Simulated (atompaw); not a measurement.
## Pseudopotential generation for Nd: PAW (atompaw), PBE, scalar-relativistic.

atompaw 4.2.0.5 input, output lines left out:

```
Nd 60
GGA-PBE scalarrelativistic loggrid 2001 logderivrange -5 5 251
6 6 5 4 0 0
6 1 0
5 2 0.5
4 3 3.5
0 0 0
c
c
c
c
v
v
c
c
c
v
v
c
c
v
v
3
3.00 2.80 2.00 1.95
n
n
y
1.85
n
y
1.55
n
custom rrkj gramschmidtortho besselshape
bessel
1.60
2.70
2.60
3.00
2.40
3.00
1.85
1.85
```

All-electron outer shells of the reference configuration (PBE, scalar-relativistic, ld1.x):

```csv
shell,level (eV),outermost node (bohr),outermost maximum (bohr)
4p,-229.14,0.32,0.59
4d,-119.71,0.29,0.62
5s,-42.04,0.72,1.31
5p,-23.36,0.77,1.48
4f,-4.16,–,0.66
6s,-3.70,1.76,3.69
5d,-2.41,0.88,2.16
6p,-1.30,2.10,4.92
```

Question: Does the generator finish with these settings?

Answer: No. atompaw 4.2.0.5 stopped with "atompaw: The overlap operator has at least one negative eigenvalue!": the overlap operator built from these waves and projectors is not positive definite.

Time and hardware: the atompaw run behind this lasted 23 s of wall time on one thread (processor not recorded).
